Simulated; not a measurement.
Reactions of C$_{2}$H$_{10}$AlBSi, SMILES `C[BH][AlH][SiH2]C`.

Isolated molecules relaxed with PBE0-D4/def2-TZVP; ΔE leaves out vibrations. CBS: MP2 limit from def2 TZ/QZ plus the TZ coupled-cluster correction, frozen cores. Functionals use def2-TZVPP. For Ge, Se outer-core shells are correlated without core-valence functions, which leaves a few kJ/mol of doubt a bond. Scalar relativity is left out up to krypton. One conformer a species, not always the lowest.

```json
{"reaction": "`C[BH][AlH][SiH2]C` + `BS[SiH2]C` → `BS[SiH2]BC` + `[CH3][AlH][SiH2]C`", "PBE-D4 (kJ/mol)": "-14", "MP2/CBS(def2) (kJ/mol)": "-14"}
{"reaction": "`C[BH][AlH][SiH2]C` + `[OH][GeH2][F]` → `C[BH][AlH][F]` + `C[SiH2][GeH2][OH]`", "PBE-D4 (kJ/mol)": "-116", "MP2/CBS(def2) (kJ/mol)": "-136"}
{"reaction": "`C[BH][AlH][SiH2]C` + `[CH3][AlH][OH]` → `[CH3][AlH][O][SiH2]C` + `C[BH][AlH2]`", "PBE-D4 (kJ/mol)": "-83", "MP2/CBS(def2) (kJ/mol)": "-118"}
{"reaction": "`C[BH][AlH][SiH2]C` + `OCC(O)(F)F` → `C[SiH2][AlH][CH2]O` + `CBC(O)(F)F`", "PBE-D4 (kJ/mol)": "-10", "MP2/CBS(def2) (kJ/mol)": "-14"}
{"reaction": "`C[BH][AlH][SiH2]C` + `C[SiH](S)Cl` → `C[SiH2]S[SiH](C)Cl` + `C[BH][AlH2]`", "PBE-D4 (kJ/mol)": "-56", "MP2/CBS(def2) (kJ/mol)": "-83"}
{"reaction": "`C[BH][AlH][SiH2]C` + `[AlH2][SiH]([SiH3])Cl` → `CB[SiH]([SiH3])Cl` + `C[SiH2][AlH][AlH2]`", "PBE-D4 (kJ/mol)": "-23", "MP2/CBS(def2) (kJ/mol)": "-20"}
{"reaction": "`C[BH][AlH][SiH2]C` + `OB[SiH3]` → `C[SiH2]OB[SiH3]` + `C[BH][AlH2]`", "PBE-D4 (kJ/mol)": "-60", "MP2/CBS(def2) (kJ/mol)": "-94"}
{"reaction": "`C[BH][AlH][SiH2]C` + `FCSS` → `C[SiH2]CSS` + `C[BH][AlH][F]`", "PBE-D4 (kJ/mol)": "-240", "MP2/CBS(def2) (kJ/mol)": "-298"}
{"reaction": "`C[BH][AlH][SiH2]C` + `C=C(O)F` → `C=C(F)O[SiH2]C` + `C[BH][AlH2]`", "PBE-D4 (kJ/mol)": "-66", "MP2/CBS(def2) (kJ/mol)": "-100"}
{"reaction": "`C[BH][AlH][SiH2]C` + `CC[SeH]` → `CC[Se][SiH2]C` + `C[BH][AlH2]`", "PBE-D4 (kJ/mol)": "-48", "MP2/CBS(def2) (kJ/mol)": "-75"}
```

Give the CCSD(T)/CBS values in the same order. (Best estimate.)

Computed: -11, -128, -111, -7, -69, -21, -86, -276, -92, -62 kJ/mol.

Largest T1 diagnostic: 0.014, for `OB[SiH3]`.

Wall-clock times of runs on species here (6 to 15 atoms): PBE-D4/def2-TZVPP single point (26 runs), 0.85 to 7.5 s each on 2 to 4 threads, plus one NVIDIA H100 GPU for 3 of the runs; PBE0-D4/def2-TZVPP single point (26 runs), 0.95 to 11 s each on 2 to 4 threads, plus one NVIDIA H100 GPU for 3 of the runs; CCSD(T)/def2-TZVPP single point (26 runs), 2.6 s to 22 min each on 2 to 4 threads, plus one NVIDIA H100 GPU for 4 of the runs; PBE0-D4/def2-TZVP vibrational analysis (15 runs), 33 s to 5.6 min each on 2 to 4 threads. They ran on various AMD EPYC, Arm Neoverse and Intel Xeon processors (where recorded). Some hosts and some GPUs were shared, and the program was a development build.
